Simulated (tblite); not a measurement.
Species: C6H13NSi.
Structure used (GFN2-xTB), in Å, numbered top down from 1:
```xyz
21
C6H13NSi angstrom
C      2.959    0.510    1.952
C      1.964    0.870    1.392
C      0.754    1.276    0.712
C      0.010    0.074    0.091
C      0.854   -0.573   -1.013
C      0.232   -1.873   -1.504
N     -1.277    0.464   -0.425
Si    -2.724    0.526    0.494
H      3.834    0.206    2.444
H      0.088    1.769    1.426
H      1.006    1.993   -0.076
H     -0.168   -0.664    0.881
H      1.857   -0.760   -0.624
H      0.942    0.129   -1.847
H      0.801   -2.279   -2.337
H      0.217   -2.610   -0.704
H     -0.791   -1.700   -1.828
H     -1.185    1.081   -1.219
H     -2.778    1.584    1.520
H     -3.770    0.762   -0.499
H     -2.836   -0.770    1.162
```

Computed with GFN2-xTB (tblite): harmonic, unscaled wavenumbers at the GFN2-xTB geometry, gas phase. Errors from tens to a few hundred cm⁻¹ against measured bands are possible. Modes of hydrogen on silicon can be 10 to 20 % off. One conformer, not necessarily the lowest.

Harmonic wavenumbers (cm⁻¹): 51.3, 59.9, 82.3, 106.7, 141.5, 196.4, 198.5, 257.7, 301.0, 316.5, 409.6, 422.7, 466.0, 513.1, 574.8, 606.0, 640.8, 664.4, 747.8, 792.2, 819.7, 826.5, 854.3, 898.9, 956.8, 1009.6, 1047.0, 1057.3, 1094.7, 1111.2, 1167.0, 1170.8, 1233.2, 1260.5, 1289.5, 1313.0, 1349.1, 1387.1, 1410.5, 1447.8, 1485.7, 1497.0, 1504.9, 2153.6, 2261.2, 2272.3, 2293.6, 2931.5, 2940.6, 2957.1, 2957.8, 2984.3, 3036.2, 3038.9, 3044.8, 3397.2, 3436.2.

A = 2074, B = 1022, C = 745.6 MHz; mass 127.082 u (most abundant isotopes); point group C1, symmetry number 1.

Q: Zero-point energy?

A: Half the sum of the wavenumbers: 37223 cm⁻¹ = 106.43 kcal/mol.

Q: Give the ideal-gas entropy at 400 K and 1 bar in the rigid-rotor, harmonic-oscillator model (classical rotation).

A: Translation 41.92, rotation 30.57, vibration 46.65: S = 119.1 cal/(mol K).

Q: And Cp and H(400 K) − H(0)?

A: Cp = 54.08 cal/(mol K), of which vibrations give 46.13 (their classical limit is 57 R = 113.3); H(400 K) − H(0) = 12.76 kcal/mol without the zero-point energy, 9.58 from vibrations.

Q: What must be added to the electronic energy to get the Gibbs energy at 400 K and 1 bar?

A: ZPE + [H(400 K) − H(0)] − T·S = 106.43 + 12.76 − 47.66 = 71.53 kcal/mol.

Q: Which modes carry the vibrational entropy at 400 K?

A: 51.3 cm⁻¹: 5.35; 59.9 cm⁻¹: 5.04; 82.3 cm⁻¹: 4.41; 106.7 cm⁻¹: 3.90; 141.5 cm⁻¹: 3.35; 196.4 cm⁻¹: 2.72 cal/(mol K); the other 51 give 21.87 together.

Q: Blend soft modes into free rotors: weight 1/[1 + (100 cm⁻¹/ν̃)⁴] for the oscillator and the rest for a rotor with moment μB/(μ + B), μ = h/(8π²ν), B = 10⁻⁴⁴ kg m². What vibrational entropy results?

A: 42.76 cal/(mol K) in place of 46.65, which changes −T·S at 400 K by +1.56 kcal/mol.

Q: How do the functions run with temperature in this model?

A: 
| T (K) | S (cal/(mol K)) | Cp (cal/(mol K)) | H − H(0) (kcal/mol) | G − H(0) (kcal/mol) | ln q(vib) |
| --- | --- | --- | --- | --- | --- |
| 150 | 81.5 | 26.6 | 2.61 | -9.62 | 3.71 |
| 250 | 97.7 | 37.9 | 5.83 | -18.60 | 6.85 |
| 298.15 | 104.9 | 43.3 | 7.79 | -23.48 | 8.33 |
| 600 | 144.4 | 70.6 | 25.33 | -61.31 | 17.32 |
| 900 | 176.4 | 86.8 | 49.14 | -109.58 | 25.55 |

q(vib) and H(0) count from the zero-point level.

Hindered rotation and anharmonicity are outside this model. Other conformers, if any are populated, would add a mixing term that is left out. The structure is chiral; the term R ln 2 for an equal mix with its mirror image is left out.

Time and hardware: the GFN2-xTB harmonic vibrations run behind this (21 atoms in its input) took 1.4 s of wall time on one thread of Arm Neoverse N1. The host was shared with other jobs, which can slow a run.
